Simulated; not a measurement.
Values are calculated unless marked as measured or tabulated.
Kr, 36 electrons, occupied as [Kr] (the NIST ground configuration). Level of theory: Dirac Kohn-Sham, PBE, spin-unpolarised, spherical densities, finite nucleus; Fermi nuclear charge, rms radius 4.1884 fm (a radial shooting solver on a logarithmic mesh with Libxc functionals).

Unscreened Slater integrals over Kohn-Sham orbitals (hartree). Large and small components are both included.

\begin{tabular}{lr}
integral & value \\ \hline
F0(4p3/2,4p3/2) & 0.46245 \\
F2(4p3/2,4p3/2) & 0.23712 \\
F0(4p3/2,4p1/2) & 0.46809 \\
G2(4p3/2,4p1/2) & 0.23991 \\
F0(4p3/2,4s1/2) & 0.50918 \\
G1(4p3/2,4s1/2) & 0.33001 \\
F0(4p3/2,3d5/2) & 0.61208 \\
F2(4p3/2,3d5/2) & 0.11892 \\
G1(4p3/2,3d5/2) & 0.038211 \\
G3(4p3/2,3d5/2) & 0.035320 \\
F0(4p1/2,4p1/2) & 0.47396 \\
F0(4p1/2,4s1/2) & 0.51683 \\
G1(4p1/2,4s1/2) & 0.33952 \\
F0(4p1/2,3d5/2) & 0.62582 \\
G3(4p1/2,3d5/2) & 0.037420 \\
F0(4s1/2,4s1/2) & 0.57375 \\
F0(4s1/2,3d5/2) & 0.73630 \\
G2(4s1/2,3d5/2) & 0.060439 \\
F0(3d5/2,3d5/2) & 1.6445 \\
F2(3d5/2,3d5/2) & 0.79044 \\
F4(3d5/2,3d5/2) & 0.49794 \\
\end{tabular}

The run behind this needed 0.1 s on one thread (processor not recorded).
